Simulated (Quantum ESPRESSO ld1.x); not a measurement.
ld1.x (Quantum ESPRESSO 7.5) input

```
 &input
    atom='Cm',
    iswitch=1,
    rel=1,
    lsd=1,
    dft='SLA-VWN',
    config='[Rn] 5f3.5 5f3.5 6d0.5 6d0.5 7s1 7s0.75',
    verbosity='high',
    prefix='ld1',
    max_out_wfc=37,
    file_charge='ld1.rho',
 /
```

Standard output:

```
     Program LD1 v.7.5 starts

     --------------------------- All-electron run ----------------------------

     scalar relativistic calculation

     atomic number is 96.00
     dft =SLA-VWN   lsd =1 sic =0 latt =0  beta=0.20 tr2=1.0E-14
     Exchange-correlation= SLA-VWN
                           (   1   2   0   0   0   0   0)
     mesh =2147 r(mesh) =  99.84828 a.u. xmin = -8.00 dx = 0.00800
     1 Ry =  13.60569312 eV, c = 137.03599908

     n l     nl                  e(Ry)          e(Ha)          e(eV)
     1 0     1S 1( 1.00)   -9473.446811542   -4736.723405771-128892.8101348
     2 0     2S 1( 1.00)   -1801.078748673    -900.539374336 -24504.9247448
     2 1     2P 1( 3.00)   -1471.566102944    -735.783051472 -20021.6768069
     3 0     3S 1( 1.00)    -461.211368637    -230.605684318  -6275.1003465
     3 1     3P 1( 3.00)    -370.767870738    -185.383935369  -5044.5538691
     4 0     4S 1( 1.00)    -120.663608142     -60.331804071  -1641.7120235
     4 1     4P 1( 3.00)     -91.196750429     -45.598375214  -1240.7950001
     3 2     3D 1( 5.00)    -297.787557932    -148.893778966  -4051.6061291
     5 0     5S 1( 1.00)     -27.633568472     -13.816784236   -375.9738525
     5 1     5P 1( 3.00)     -18.296359544      -9.148179772   -248.9346532
     4 2     4D 1( 5.00)     -63.467549591     -31.733774795   -863.5200030
     6 0     6S 1( 1.00)      -4.248556608      -2.124278304    -57.8045574
     5 2     5D 1( 5.00)      -9.006844069      -4.503422035   -122.5443564
     4 3     4F 1( 7.00)     -34.703252182     -17.351626091   -472.1617996
     6 1     6P 1( 3.00)      -2.030852695      -1.015426348    -27.6311586
     5 3     5F 1( 3.50)      -0.620462400      -0.310231200     -8.4418210
     5 3     5F 2( 3.50)      -0.619461066      -0.309730533     -8.4281972
     6 2     6D 1( 0.50)      -0.264997507      -0.132498753     -3.6054748
     6 2     6D 2( 0.50)      -0.257828646      -0.128914323     -3.5079374
     7 0     7S 1( 1.00)      -0.445602505      -0.222801253     -6.0627309
     7 0     7S 2( 0.75)      -0.436378994      -0.218189497     -5.9372387
     1 0     1S 2( 1.00)   -9473.446644534   -4736.723322267-128892.8078626
     2 0     2S 2( 1.00)   -1801.078663360    -900.539331680 -24504.9235840
     2 1     2P 2( 3.00)   -1471.566027765    -735.783013882 -20021.6757840
     3 0     3S 2( 1.00)    -461.211316422    -230.605658211  -6275.0996361
     3 1     3P 2( 3.00)    -370.767821346    -185.383910673  -5044.5531971
     4 0     4S 2( 1.00)    -120.663511862     -60.331755931  -1641.7107135
     4 1     4P 2( 3.00)     -91.196640211     -45.598320106  -1240.7935006
     3 2     3D 2( 5.00)    -297.787505397    -148.893752698  -4051.6054143
     5 0     5S 2( 1.00)     -27.633424934     -13.816712467   -375.9718996
     5 1     5P 2( 3.00)     -18.296184412      -9.148092206   -248.9322704
     4 2     4D 2( 5.00)     -63.467431749     -31.733715875   -863.5183997
     6 0     6S 2( 1.00)      -4.247805069      -2.123902535    -57.7943322
     5 2     5D 2( 5.00)      -9.006573223      -4.503286611   -122.5406714
     4 3     4F 2( 7.00)     -34.703146044     -17.351573022   -472.1603555
     6 1     6P 2( 3.00)      -2.028942782      -1.014471391    -27.6051729

     final scf error:  7.0E-15 reached in  29 iterations

     Etot =  -62420.734533 Ry,  -31210.367267 Ha, -849277.358571 eV
     Total magnetization:    0.25 Bohr mag.

     Ekin =   74968.070863 Ry,   37484.035432 Ha, 1019992.566187 eV
     Encl = -159451.036221 Ry,  -79725.518110 Ha,-2169441.866966 eV
     Eh   =   23052.007747 Ry,   11526.003873 Ha,  313638.543270 eV
     Exc  =    -989.776922 Ry,    -494.888461 Ha,  -13466.601062 eV

     normalization and overlap integrals

     s(1S/1S) =  1.000000  <r> =   0.0128  <r2> =    0.0002  r(max) =   0.0075
     s(1S/2S) = -0.060418
     s(1S/3S) = -0.026312
     s(1S/4S) = -0.013454
     s(1S/5S) = -0.006912
     s(1S/6S) = -0.003112
     s(1S/7S) = -0.000994
     s(2S/2S) =  1.000000  <r> =   0.0537  <r2> =    0.0034  r(max) =   0.0450
     s(2S/3S) = -0.017488
     s(2S/4S) = -0.008495
     s(2S/5S) = -0.004310
     s(2S/6S) = -0.001934
     s(2S/7S) = -0.000618
     s(2P/2P) =  1.000000  <r> =   0.0507  <r2> =    0.0032  r(max) =   0.0390
     s(2P/3P) = -0.012977
     s(2P/4P) = -0.006021
     s(2P/5P) = -0.002932
     s(2P/6P) = -0.001156
     s(3S/3S) =  1.000000  <r> =   0.1386  <r2> =    0.0220  r(max) =   0.1284
     s(3S/4S) = -0.006343
     s(3S/5S) = -0.003086
     s(3S/6S) = -0.001372
     s(3S/7S) = -0.000438
     s(3P/3P) =  1.000000  <r> =   0.1439  <r2> =    0.0241  r(max) =   0.1326
     s(3P/4P) = -0.005151
     s(3P/5P) = -0.002405
     s(3P/6P) = -0.000940
     s(4S/4S) =  1.000000  <r> =   0.2988  <r2> =    0.1007  r(max) =   0.2858
     s(4S/5S) = -0.002282
     s(4S/6S) = -0.000986
     s(4S/7S) = -0.000313
     s(4P/4P) =  1.000000  <r> =   0.3240  <r2> =    0.1191  r(max) =   0.3072
     s(4P/5P) = -0.001822
     s(4P/6P) = -0.000694
     s(3D/3D) =  1.000000  <r> =   0.1312  <r2> =    0.0201  r(max) =   0.1086
     s(3D/4D) = -0.003787
     s(3D/5D) = -0.001576
     s(3D/6D) = -0.000365
     s(5S/5S) =  1.000000  <r> =   0.6123  <r2> =    0.4191  r(max) =   0.5825
     s(5S/6S) = -0.000670
     s(5S/7S) = -0.000210
     s(5P/5P) =  1.000000  <r> =   0.6921  <r2> =    0.5376  r(max) =   0.6516
     s(5P/6P) = -0.000464
     s(4D/4D) =  1.000000  <r> =   0.3353  <r2> =    0.1292  r(max) =   0.3096
     s(4D/5D) = -0.001339
     s(4D/6D) = -0.000303
     s(6S/6S) =  1.000000  <r> =   1.3422  <r2> =    2.0133  r(max) =   1.2259
     s(6S/7S) = -0.000117
     s(5D/5D) =  1.000000  <r> =   0.8044  <r2> =    0.7347  r(max) =   0.7288
     s(5D/6D) = -0.000197
     s(4F/4F) =  1.000000  <r> =   0.3276  <r2> =    0.1250  r(max) =   0.2660
     s(4F/5F) = -0.000687
     s(6P/6P) =  1.000000  <r> =   1.6827  <r2> =    3.1937  r(max) =   1.4854
     s(5F/5F) =  1.000000  <r> =   1.2312  <r2> =    1.8766  r(max) =   0.9191
     s(5F/5F) =  1.000000  <r> =   1.2298  <r2> =    1.8706  r(max) =   0.9191
     s(5F/4F) = -0.000687
     s(6D/6D) =  1.000000  <r> =   3.0553  <r2> =   11.2087  r(max) =   2.2516
     s(6D/6D) =  1.000000  <r> =   3.0535  <r2> =   11.2173  r(max) =   2.2337
     s(6D/3D) = -0.000366
     s(6D/4D) = -0.000305
     s(6D/5D) = -0.000198
     s(7S/7S) =  1.000000  <r> =   3.7082  <r2> =   15.5171  r(max) =   3.1761
     s(7S/7S) =  1.000000  <r> =   3.7169  <r2> =   15.6062  r(max) =   3.1761
     s(7S/1S) = -0.000993
     s(7S/2S) = -0.000617
     s(7S/3S) = -0.000437
     s(7S/4S) = -0.000313
     s(7S/5S) = -0.000210
     s(7S/6S) = -0.000117
     s(1S/1S) =  1.000000  <r> =   0.0128  <r2> =    0.0002  r(max) =   0.0075
     s(1S/2S) = -0.060418
     s(1S/3S) = -0.026312
     s(1S/4S) = -0.013454
     s(1S/5S) = -0.006912
     s(1S/6S) = -0.003112
     s(2S/2S) =  1.000000  <r> =   0.0537  <r2> =    0.0034  r(max) =   0.0450
     s(2S/3S) = -0.017488
     s(2S/4S) = -0.008495
     s(2S/5S) = -0.004310
     s(2S/6S) = -0.001935
     s(2P/2P) =  1.000000  <r> =   0.0507  <r2> =    0.0032  r(max) =   0.0390
     s(2P/3P) = -0.012977
     s(2P/4P) = -0.006021
     s(2P/5P) = -0.002932
     s(2P/6P) = -0.001157
     s(3S/3S) =  1.000000  <r> =   0.1386  <r2> =    0.0220  r(max) =   0.1284
     s(3S/4S) = -0.006343
     s(3S/5S) = -0.003086
     s(3S/6S) = -0.001373
     s(3P/3P) =  1.000000  <r> =   0.1439  <r2> =    0.0241  r(max) =   0.1326
     s(3P/4P) = -0.005151
     s(3P/5P) = -0.002405
     s(3P/6P) = -0.000941
     s(4S/4S) =  1.000000  <r> =   0.2988  <r2> =    0.1007  r(max) =   0.2858
     s(4S/5S) = -0.002282
     s(4S/6S) = -0.000986
     s(4P/4P) =  1.000000  <r> =   0.3240  <r2> =    0.1191  r(max) =   0.3072
     s(4P/5P) = -0.001822
     s(4P/6P) = -0.000695
     s(3D/3D) =  1.000000  <r> =   0.1312  <r2> =    0.0201  r(max) =   0.1086
     s(3D/4D) = -0.003787
     s(3D/5D) = -0.001576
     s(5S/5S) =  1.000000  <r> =   0.6123  <r2> =    0.4191  r(max) =   0.5825
     s(5S/6S) = -0.000671
     s(5P/5P) =  1.000000  <r> =   0.6921  <r2> =    0.5376  r(max) =   0.6516
     s(5P/6P) = -0.000464
     s(4D/4D) =  1.000000  <r> =   0.3353  <r2> =    0.1292  r(max) =   0.3096
     s(4D/5D) = -0.001339
     s(6S/6S) =  1.000000  <r> =   1.3420  <r2> =    2.0126  r(max) =   1.2259
     s(5D/5D) =  1.000000  <r> =   0.8044  <r2> =    0.7346  r(max) =   0.7288
     s(4F/4F) =  1.000000  <r> =   0.3276  <r2> =    0.1250  r(max) =   0.2660
     s(6P/6P) =  1.000000  <r> =   1.6814  <r2> =    3.1880  r(max) =   1.4854

     ------------------------ End of All-electron run ------------------------
```

Run on one thread of a shared host, so times are rough (Intel(R) Xeon(R) Processor @ 2.60GHz): 0.77 s of CPU time, 1.6 s wall, 29 iterations on 2147 mesh points.
